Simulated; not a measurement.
Calculated with an electronic-structure code (gas phase, PBE0-D4/def2-TZVP geometries, no zero-point term in ΔE). CBS: MP2 limit from def2 TZ/QZ plus the TZ coupled-cluster correction, frozen cores. Functionals use def2-TZVPP. B3LYP here is the variant with VWN-RPA as its local correlation; programs differ in this. HSE06 is defined as in plane-wave codes. def2 core potentials past Kr. For Y outer-core shells are correlated without core-valence functions, which leaves a few kJ/mol of doubt a bond. Each species was taken in one conformer, which may not be the lowest.

Consider the redistribution: `[CH3][Y]([NH2])[F]` + `C#[C][Al]([F])[F]` → `[CH3][Y]([F])[F]` + `C#[C][Al]([NH2])[F]`.

Question: Is it downhill or uphill in electronic energy at CCSD(T)/CBS, and by how much? (Best estimate.)

Answer: the program gave: Downhill: ΔE = -10.3 kcal/mol.

Question: What do these levels give: r2SCAN-D4, B97M-V, PBE0-D4, HSE06-D4, ωB97X-V, B3LYP, HSE06, CCSD/def2-SVP, HF/def2-TZVPP, SCS-MP2/def2-TZVPP, CCSD(T)/def2-TZVPP, HF/CBS(def2)? (An estimate is asked.)

Answer: the program gave: r2SCAN-D4 -12.0, B97M-V -11.9, PBE0-D4 -11.9, HSE06-D4 -11.8, ωB97X-V -12.2, B3LYP -11.5, HSE06 -11.7, CCSD/def2-SVP -12.4, HF/def2-TZVPP -10.1, SCS-MP2/def2-TZVPP -8.9, CCSD(T)/def2-TZVPP -9.0, HF/CBS(def2) -10.6 kcal/mol.

Largest T1 diagnostic among the species: 0.015.

Leaving LDA and LC-ωPBE aside and taking each functional with its dispersion term where it has one, the values, not all of them listed here, spread over 1.9 kcal/mol, from revPBE-D4 to PBE-QIDH. LDA lies −0.8 kcal/mol from PBE without D4. In def2-TZVPP, CCSD(T) changes the Hartree–Fock value by +1.1 kcal/mol (the triples alone add −0.0 kcal/mol) and MP2 changes it by +1.3 kcal/mol. At CCSD(T), def2-SVP lies −2.2 kcal/mol from the extrapolated value and def2-TZVPP +1.3 kcal/mol.

Wall-clock times of runs on species here (6 to 9 atoms): revPBE-D4/def2-TZVPP single point (4 runs), 1.1 to 2 s each on 2 to 4 threads; HSE06-D4/def2-TZVPP single point, 2.6 s on 2 threads; wB97X-V/def2-TZVPP single point (4 runs), 4 to 9 s each on 2 to 4 threads; PBE0-D4/def2-TZVP vibrational analysis (4 runs), 35 s to 2.2 min each on 2 to 4 threads. They ran on Arm Neoverse V1 or Arm Neoverse V2 (where recorded). Some hosts were shared with other jobs. The program was a development build.
